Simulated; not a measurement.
Reactions of CH6N2Si2 (`N#C[SiH2]N[SiH3]`).

Isolated molecules relaxed with PBE0-D4/def2-TZVP; ΔE leaves out vibrations. CBS: MP2 limit from def2 TZ/QZ plus the TZ coupled-cluster correction, frozen cores. This one scheme is used for every species. Functionals use def2-TZVPP. def2 core potentials past Kr. For Ge, Sn outer-core shells are correlated without core-valence functions, which leaves a few kJ/mol of doubt a bond. Scalar relativity is left out up to krypton. Each species was taken in one conformer, which may not be the lowest.

```tsv
reaction	CCSD(T)/CBS(def2) (kJ/mol)
`N#C[SiH2]N[SiH3]` + `[SnH4]` → `N#C[SiH3]` + `[SiH3][NH][SnH3]`	?
`N#C[SiH2]N[SiH3]` + H₂ → `N#C[SiH3]` + `N[SiH3]`	?
`N#C[SiH2]N[SiH3]` + `CF` → `N#C[SiH2]CF` + `N[SiH3]`	88
`N#C[SiH2]N[SiH3]` → `NC1=N[SiH]1[SiH3]`	232
`N#C[SiH2]N[SiH3]` + `[SH][GeH3]` → `N#C[S][GeH3]` + `[SiH3]N[SiH3]`	82
`N#C[SiH2]N[SiH3]` + H₂ → `[SiH3]N[SiH3]` + `C#N`	?
`N#C[SiH2]N[SiH3]` + `CC[SiH](Cl)Cl` → `CC[SiH2]C#N` + `[SiH3]N[SiH](Cl)Cl`	-7
`N#C[SiH2]N[SiH3]` + CH₃OH → `CO[SiH2]C#N` + `N[SiH3]`	-30
`N#C[SiH2]N[SiH3]` + `BO` → `BOC#N` + `[SiH3]N[SiH3]`	159
`N#C[SiH2]N[SiH3]` + `F[SiH2][SiH](Cl)Cl` → `[SiH3]N[SiH2]Cl` + `N#C[SiH](Cl)[SiH2]F`	1
```

Problem. Fill in the missing values. (An estimate is asked.)

Solution. The program gave: `N#C[SiH2]N[SiH3]` + `[SnH4]` → `N#C[SiH3]` + `[SiH3][NH][SnH3]`: +55.9 kJ/mol; `N#C[SiH2]N[SiH3]` + H₂ → `N#C[SiH3]` + `N[SiH3]`: +46.9 kJ/mol; `N#C[SiH2]N[SiH3]` + H₂ → `[SiH3]N[SiH3]` + `C#N`: +30.1 kJ/mol.

Largest T1 diagnostic: 0.016, for `NC1=N[SiH]1[SiH3]`.

Wall times of runs on species here (2 to 12 atoms): PBE0-D4/def2-TZVPP single point (23 runs), 0.05 to 13 s each; PBE0-D4/def2-TZVP vibrational analysis (22 runs), 0.15 s to 3.2 min each. They ran on 2 to 4 threads of various AMD EPYC, Arm Neoverse and Intel Xeon processors (where recorded). Some hosts were shared with other jobs. The program was a development build.
